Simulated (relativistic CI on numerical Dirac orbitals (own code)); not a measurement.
# Calculated levels, Md VI

Computed by Dirac-Coulomb-Breit CI, orbitals from a KLI potential per configuration, model QED (radiative potential, 1s self-energy scaled to tabulated hydrogen-like ionisation energies), valence Slater integrals scaled by 0.8 (own radial code, finite nucleus).

Configuration list (outside the closed core [Rn]): 5f¹⁰.

The lowest level is 5f¹⁰ ⁵I8, with 71 % of that term; Hund's rules for 5f¹⁰ give ⁵I with J = 8, in agreement.

```tsv
No.	Configuration	Term	J	E (cm⁻¹)	%	Next component (%)	Landé g
1	5f¹⁰	⁵I	8	0.0	71	25 ³K	1.208
2	5f¹⁰	³G	5	12409.5	44	26 ⁵F	1.197
3	5f¹⁰	⁵I	7	14737.4	86	12 ³K	1.156
4	5f¹⁰	³D	2	14832.2	29	25 ³P	1.244
5	5f¹⁰	³H	6	16543.5	40	35 ⁵I	1.140
6	5f¹⁰	³F	4	21073.4	37	33 ⁵F	1.188
7	5f¹⁰	³F	4	22875.7	25	22 ³H	1.014
8	5f¹⁰	³K	8	24033.1	32	24 ⁵I	1.095
9	5f¹⁰	⁵I	5	24782.2	40	29 ⁵F	1.086
10	5f¹⁰	⁵G	6	27085.5	59	32 ⁵I	1.229
11	5f¹⁰	⁵S	2	27129.6	44	14 ³P	1.524
12	5f¹⁰	³G	4	27675.1	31	17 ⁵F	1.100
13	5f¹⁰	⁵F	3	29085.2	60	21 ³D	1.234
14	5f¹⁰	³D	1	29791.9	48	37 ⁵F	0.456
15	5f¹⁰	⁵G	5	31397.1	42	31 ⁵F	1.253
16	5f¹⁰	³L	9	31545.4	83	17 ³M	1.093
17	5f¹⁰	³F	2	32499.9	44	19 ¹D	0.892
18	5f¹⁰	³K	7	33472.9	46	29 ³I	1.037
19	5f¹⁰	⁵D	4	34988.9	26	25 ⁵I	1.098
20	5f¹⁰	⁵G	3	35970.7	37	37 ³F	1.043
21	5f¹⁰	³M	10	37114.2	91	9 ¹N	1.090
22	5f¹⁰	³H	6	37628.6	45	18 ³K	1.090
23	5f¹⁰	³K	6	39814.6	26	25 ¹I	1.027
24	5f¹⁰	⁵G	5	39859.4	25	22 ⁵I	1.042
25	5f¹⁰	⁵D	3	41275.6	34	32 ³F	1.271
26	5f¹⁰	³P	0	42645.9	70	23 ⁵D	
27	5f¹⁰	⁵F	2	43029.2	49	18 ³P	1.185
28	5f¹⁰	¹L	8	43593.8	44	32 ³L	1.013
29	5f¹⁰	³G	5	43665.3	30	21 ³I	1.072
30	5f¹⁰	¹G	4	44348.4	39	22 ³H	1.014
31	5f¹⁰	³I	6	44915.1	41	21 ³H	1.036
32	5f¹⁰	³P	1	45595.1	65	21 ⁵F	1.169
33	5f¹⁰	¹K	7	45738.8	36	33 ³I	1.062
34	5f¹⁰	³G	3	46544.3	37	22 ³F	0.989
35	5f¹⁰	³K	8	46721.8	33	31 ³M	1.020
36	5f¹⁰	¹G	4	47099.5	22	21 ³H	1.039
37	5f¹⁰	¹D	2	47236.7	29	22 ⁵G	0.895
38	5f¹⁰	³F	2	48884.0	49	14 ⁵D	1.042
39	5f¹⁰	³L	7	50433.6	38	36 ³I	1.006
40	5f¹⁰	⁵G	4	50470.9	62	18 ³F	1.160
41	5f¹⁰	¹D	2	50548.2	30	25 ⁵G	1.084
42	5f¹⁰	³G	4	50872.5	25	19 ⁵D	1.150
43	5f¹⁰	⁵D	1	51732.8	61	20 ³P	1.232
44	5f¹⁰	³M	9	51999.5	83	17 ³L	1.027
45	5f¹⁰	³F	3	52643.0	31	26 ³G	1.083
```

Energies count from the lowest computed level.

The mean weight of the leading LS term, summed over parents, in these 45 levels is 45 %, and that of the leading jj configuration (from the same eigenvectors) 71 %, so jj coupling describes them better and the LS labels are nominal.

One configuration and one scale for all Slater integrals: terms of lower spin can come out thousands of cm⁻¹ low, and their order can be wrong.

LS names give the leading component of a level, which can be under half, so a name can repeat, a term be missing and a line seem to break the LS rules.

Run time: the calculation behind this took 0.19 s of wall time on one thread (processor not recorded).
